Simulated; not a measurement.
CH6FNSi (SMILES CN[SiH2]F): the vertical ionisation energy from total energies

CH6FNSi has 10 atoms, charge 0, and is taken as a singlet. SMILES: `CN[SiH2]F`. The coordinates come from a PBE0-D4/def2-TZVP relaxation. This is one conformer, not always the lowest.

Both states at this one shape; open shells run unrestricted unless said. 1 Eh = 27.2114 eV.

| level | program | singlet CH6FNSi (Eh) | doublet CH6FNSi+ (Eh) | HOMO of the first (eV) |
| --- | --- | --- | --- | --- |
| BHLYP/cc-pVDZ | unnamed code | -485.778940 | -485.433038 | -8.49 |
| CAM-B3LYP/cc-pVDZ | unnamed code | -485.801718 | -485.450664 | -8.53 |

Question: Work out the vertical ionisation energy at each level.

Answer: 
1. BHLYP/cc-pVDZ: -485.433038 − (-485.778940) = 0.345902 Eh = 9.41 eV; −ε(HOMO) = 8.49 eV.
2. CAM-B3LYP/cc-pVDZ: -485.450664 − (-485.801718) = 0.351054 Eh = 9.55 eV; −ε(HOMO) = 8.53 eV.

No measured value is set beside it here; the levels span 9.41 to 9.55 eV.

Cost: 4 timed runs behind this (inputs of 10 atoms) needed 10 to 21 s of wall time each, on one thread of Arm Neoverse V2. The hosts were shared, and the program was a development build.
